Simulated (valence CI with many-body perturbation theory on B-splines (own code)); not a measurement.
**Pu IV: one-electron terms**

Level of theory: relativistic CI+MBPT: five valence electrons over a frozen Dirac-Fock core [Rn], a basis of 7 s, 7 p, 7 d, 7 f, 4 g, 2 h functions for each j, with the one-electron correlation potential Σ1, the two-electron term Σ2, the three-electron term Σ3, Breit, model QED; the open f shell's mean field enters the energy denominators; selected CI, second order for the rest, scaled by the run's own slope (own B-spline code, finite nucleus).

With an open or low-lying f shell, different configurations can be misplaced against each other by up to about 5,000 cm⁻¹. No measured spectrum was set against this ion. As an estimate, terms of the open shell hold to a few per cent of their energy, and close levels can change places. Core correlation moves these levels by up to 3000 cm⁻¹, and in measured spectra 5 to 20 % of such shifts remained as error; rates that hang on mixing are uncertain with them. Not all symmetries were solved, so the list stops early. Among the levels kept, up to 920 cm⁻¹ of a level comes from second order outside the variational space, and about a tenth of that is noise between levels of different J, which matters for small intervals. Only levels of the ground parity were solved; by the run's estimate the other parity begins above the list, which can be wrong where configurations are misplaced.

These are the spectroscopic orbitals of the CI (the correlating ones are not listed), shaped by the core and the other valence electrons. h is the expectation value of the core's Dirac-Fock operator, without the valence repulsion; Σ1 is computed up to l = 3 at one energy for each symmetry, that of its lowest orbital but kept below the first core excitation, so for empty shells it is not the orbital's own correlation shift; Breit and QED include the response of the core.

| Orbital | h (hartree) | Σ1 (cm⁻¹) | Breit (cm⁻¹) | QED (cm⁻¹) | ⟨r⟩ (bohr) |
| --- | --- | --- | --- | --- | --- |
| 7s1/2 | -2.2941 | -7485 | 64.4 | 119 | 3.255 |
| 8s1/2 | -1.3012 | -1893 | 25.9 | 42.1 | 5.953 |
| 9s1/2 | -0.86028 | -882 | 14.1 | 22.7 | 9.179 |
| 7p1/2 | -1.9687 | -5233 | 98.2 | 1.2 | 3.740 |
| 8p1/2 | -1.1681 | -1632 | 45.8 | 0.7 | 6.575 |
| 9p1/2 | -0.79204 | -817 | 26.0 | 0.4 | 9.846 |
| 7p3/2 | -1.8251 | -3766 | 28.5 | 5.1 | 4.046 |
| 8p3/2 | -1.1019 | -1257 | 14.0 | 2.5 | 6.965 |
| 9p3/2 | -0.76063 | -670 | 10.9 | 1.6 | 10.17 |
| 6d3/2 | -2.7058 | -12204 | -40.4 | -84.1 | 2.419 |
| 7d3/2 | -1.3603 | -1888 | 3.1 | -14.5 | 5.443 |
| 8d3/2 | -0.88492 | -854 | 3.2 | -7.2 | 8.758 |
| 6d5/2 | -2.6423 | -10835 | -111 | -63.7 | 2.492 |
| 7d5/2 | -1.3387 | -1749 | -13.6 | -10.9 | 5.537 |
| 8d5/2 | -0.8742 | -801 | -5.4 | -5.4 | 8.862 |
| 5f5/2 | -3.5832 | -28437 | -882 | -306 | 1.325 |
| 6f5/2 | -1.3643 | -2075 | -32.9 | -12.5 | 5.050 |
| 5f7/2 | -3.5266 | -27158 | -1078 | -267 | 1.359 |
| 6f7/2 | -1.3573 | -2052 | -45.9 | -11.6 | 5.087 |
| 5g7/2 | -0.96841 |  | -0.9 | -0.2 | 6.807 |
| 5g9/2 | -0.96882 |  | -0.9 | -0.2 | 6.804 |

Among the shells of the start configuration 5f5, Σ1 is largest in size for 5f5/2, where it is 3.6 % of h.

Lowest root of each symmetry, sizes in configuration state functions:

```
   J  Parity  Roots  Reference  Variational  Second order  Change by selected CI (cm⁻¹)  Change by second order (cm⁻¹)
 1/2     odd      4         10        26208       3138945                        -14461                           -198
 3/2     odd      6         21        23788       5451419                        -14435                           -399
 5/2     odd      8         28        23821       7176951                        -14222                           -451
 7/2     odd      9         30        22843       8463199                        -13787                           -697
 9/2     odd      8         29        22847       9321272                        -13732                           -717
11/2     odd      8         26        23256       8188925                        -13774                           -747
13/2     odd      6         20        23197       7366277                        -13964                           -698
```

Run time: the calculation behind this took 40 min on one thread of Intel Xeon at 2.3 GHz. The host was shared with other jobs.
